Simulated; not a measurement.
Reactions of C3H5BO4 (`O[B-]1(O)OC=CC=[O+]1`).

Program: an electronic-structure code. Geometries: PBE0-D4/def2-TZVP. ΔE: electronic, gas phase. CBS: MP2 limit from def2 TZ/QZ plus the TZ coupled-cluster correction, frozen cores. This one scheme is used for every species. Double bonds are as drawn, so ΔE can hold a change between cis and trans. Functionals use def2-TZVPP. def2 core potentials past Kr. For Ge, Te outer-core shells are correlated without core-valence functions, which leaves a few kJ/mol of doubt a bond. Scalar relativity is left out up to krypton. One conformer a species, not always the lowest.

| reaction | MP2/CBS(def2) (eV) | PBE0-D4 (eV) | r2SCAN-D4 (eV) | CCSD(T)/CBS(def2) (eV) |
| --- | --- | --- | --- | --- |
| `O[B-]1(O)OC=CC=[O+]1` + `C[SiH2]O` → `C[SiH](O)C=O` + `C=COB(O)O` | 0.32 | 0.43 | 0.50 | 0.23 |
| `O[B-]1(O)OC=CC=[O+]1` + `[SiH3][TeH]` → `OB(O)[Te][SiH3]` + `O=C/C=C\O` | 0.36 | 0.44 | 0.50 | 0.46 |
| `O[B-]1(O)OC=CC=[O+]1` + `O[Si](Cl)(Cl)Cl` → `OB(O)O[Si](Cl)(Cl)Cl` + `O=C/C=C\O` | -0.39 | -0.38 | -0.37 | -0.39 |
| `O[B-]1(O)OC=CC=[O+]1` + `[CH3][Al]([OH])[OH]` → `[CH3][Al-]1([OH])[O]C=CC=[O+]1` + `OB(O)O` | -1.54 | -1.59 | -1.59 | -1.58 |
| `O[B-]1(O)OC=CC=[O+]1` + `CCCCl` → `O[B-]1(Cl)OC=CC=[O+]1` + `CCCO` | 0.40 | 0.35 | 0.38 | 0.39 |
| `O[B-]1(O)OC=CC=[O+]1` + `[CH3][Al]([OH])[SiH2]F` → `OB(O)[SiH2]F` + `[CH3][Al-]1([OH])[O]C=CC=[O+]1` | -1.56 | -1.42 | -1.50 | -1.53 |
| `O[B-]1(O)OC=CC=[O+]1` + `FC(F)(F)S` → `OB(O)SC(F)(F)F` + `O=C/C=C\O` | 0.25 | 0.25 | 0.26 | 0.29 |
| `O[B-]1(O)OC=CC=[O+]1` + HCl → `OB(O)Cl` + `O=C/C=C\O` | -0.01 | 0.00 | 0.01 | 0.04 |
| `O[B-]1(O)OC=CC=[O+]1` + `C=CCO` → `C=CCOB(O)O` + `O=C/C=C\O` | -0.37 | -0.34 | -0.34 | -0.37 |
| `O[B-]1(O)OC=CC=[O+]1` + `[F][GeH]([Cl])[GeH3]` → `O[B-]1(Cl)OC=CC=[O+]1` + `[OH][GeH]([F])[GeH3]` | 0.43 | 0.52 | 0.52 | 0.47 |

Largest T1 diagnostic: 0.018, for `O=C/C=C\O`.

Wall-clock times of runs on species here (2 to 15 atoms): PBE0-D4/def2-TZVPP single point (25 runs), 0.2 to 13 s each on 2 to 8 threads, plus one NVIDIA H100 GPU for 5 of the runs; PBE0-D4/def2-TZVP vibrational analysis (20 runs), 1.5 s to 4 min each on 2 to 8 threads, plus one NVIDIA H100 GPU for one of the runs. They ran on various AMD EPYC, Arm Neoverse and Intel Xeon processors (where recorded). Some hosts and some GPUs were shared, so the times are rough. The program was a development build.
